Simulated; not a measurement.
Geometry optimisation, DFT PBEsol, scalar-relativistic, plane waves, PAW.

The input (input.yaml):

```yaml
crystal:
  lattice:
    - [7.67918, 0.0, 0.0]
    - [3.83959, 6.650365, 0.0]
    - [0.0, 0.0, 16.418765]
  atoms:
    - { symbol: H, position: [0.1666667, 0.1666667, 0.0609059] }
    - { symbol: H, position: [0.6666667, 0.1666667, 0.0609059] }
    - { symbol: H, position: [0.1666667, 0.6666667, 0.0609059] }
    - { symbol: H, position: [0.6666667, 0.6666667, 0.0609059] }
    - { symbol: Si, position: [0.1666667, 0.1666667, 0.1522648] }
    - { symbol: Si, position: [0.6666667, 0.1666667, 0.1522648] }
    - { symbol: Si, position: [0.1666667, 0.6666667, 0.1522648] }
    - { symbol: Si, position: [0.6666667, 0.6666667, 0.1522648] }
    - { symbol: Si, position: [-0.1666667, 0.3333333, 0.2] }
    - { symbol: Si, position: [0.3333333, 0.3333333, 0.2] }
    - { symbol: Si, position: [-0.1666667, 0.8333333, 0.2] }
    - { symbol: Si, position: [0.3333333, 0.8333333, 0.2] }
    - { symbol: Si, position: [-0.1666667, 0.3333333, 0.3432056] }
    - { symbol: Si, position: [0.3333333, 0.3333333, 0.3432056] }
    - { symbol: Si, position: [-0.1666667, 0.8333333, 0.3432056] }
    - { symbol: Si, position: [0.3333333, 0.8333333, 0.3432056] }
    - { symbol: Si, position: [0.0, 0.0, 0.3909408] }
    - { symbol: Si, position: [0.5, 0.0, 0.3909408] }
    - { symbol: Si, position: [0.0, 0.5, 0.3909408] }
    - { symbol: Si, position: [0.5, 0.5, 0.3909408] }
    - { symbol: S, position: [0.87377, 0.5885734, 0.5145798] }
    - { symbol: H, position: [1.0727388, 0.4888983, 0.526761] }
    - { symbol: H, position: [0.8591145, 0.7677453, 0.526761] }
basis:
  ecutwfc: 420.0
kpoints:
  mp_grid: { grid: [2, 2, 1] }
hamiltonian:
  xc: pbesol
  pseudopotentials: { kind: paw, paw: { folder: soft_1 } }
scf:
  occupations: { method: gaussian, width: 0.05 }
  lower_state_search: "off"
relax:
  f_tol: 0.03
  max_steps: 60
  adjacent_minimum: "off"
  constraints: [{ sites: [0, 1, 2, 3, 4, 5, 6, 7] }]
```

Launched with:

```bash
$ dft run input.yaml --threads 1 --pin off --max-ram 3072MiB --backend cpu --events-out ev --progress --plain --runs-dir out
```

Problem. Where does it end, and by what steps?

Solution. The run converged. The force dipped under the threshold on the way, but the program's further checks kept it going. Limits of this set-up: coarse k mesh, thin slab, slab without dipole correction, no dispersion correction for a molecule that may bind weakly, PAW files made for another functional. After 40 steps the energy has fallen by 3.054 eV; H23 moved furthest, 2.78 Å. Parted: S21–H23. Joined: Si17–H23.

```tsv
step	energy less start (eV)	largest force component (eV/Å)	accepted
0	0.0000	2.300	yes
2	-0.7374	0.270	yes
4	-0.9466	0.573	yes
6	-1.3451	0.378	yes
8	-1.4841	0.492	yes
10	-1.7804	0.893	yes
12	-2.3575	0.860	yes
14	-2.7171	1.088	yes
16	-2.9051	0.389	yes
18	-2.9938	0.220	yes
20	-3.0053	0.157	yes
22	-3.0124	0.405	yes
24	-3.0233	0.097	yes
26	-3.0286	0.182	yes
28	-3.0367	0.268	yes
30	-3.0453	0.186	yes
32	-3.0514	0.042	yes
34	-3.0526	0.027	yes
36	-3.0534	0.039	yes
38	-3.0539	0.040	yes
40	-3.0543	0.013	yes
```

```xyz
23
Lattice="7.6792 0.0000 0.0000 3.8396 6.6504 0.0000 0.0000 0.0000 16.4188" Properties=species:S:1:pos:R:3
H 1.920 1.108 1.000
H 5.759 1.108 1.000
H 3.840 4.434 1.000
H 7.679 4.434 1.000
Si 1.920 1.108 2.500
Si 5.759 1.108 2.500
Si 3.840 4.434 2.500
Si 7.679 4.434 2.500
Si 0.010 2.221 3.207
Si 3.830 2.222 3.234
Si 1.921 5.557 3.280
Si 5.761 5.474 3.383
Si -0.013 2.527 5.505
Si 3.824 2.442 5.545
Si 1.834 5.840 5.614
Si 5.890 6.110 5.812
Si -0.084 0.330 6.349
Si 3.974 0.390 6.773
Si 1.915 3.602 6.306
Si 5.714 3.834 5.611
S 9.365 3.303 8.434
H 10.423 4.080 8.783
H 11.414 7.009 7.856
```

Whether the end is a true minimum wasn't checked by a vibrational analysis.

The run took 7.1 min on 1 thread of Intel(R) Xeon(R) Platinum 8259CL CPU @ 2.50GHz (Skylake/Cascade Lake), on a shared host, peak memory 0.96 GiB.
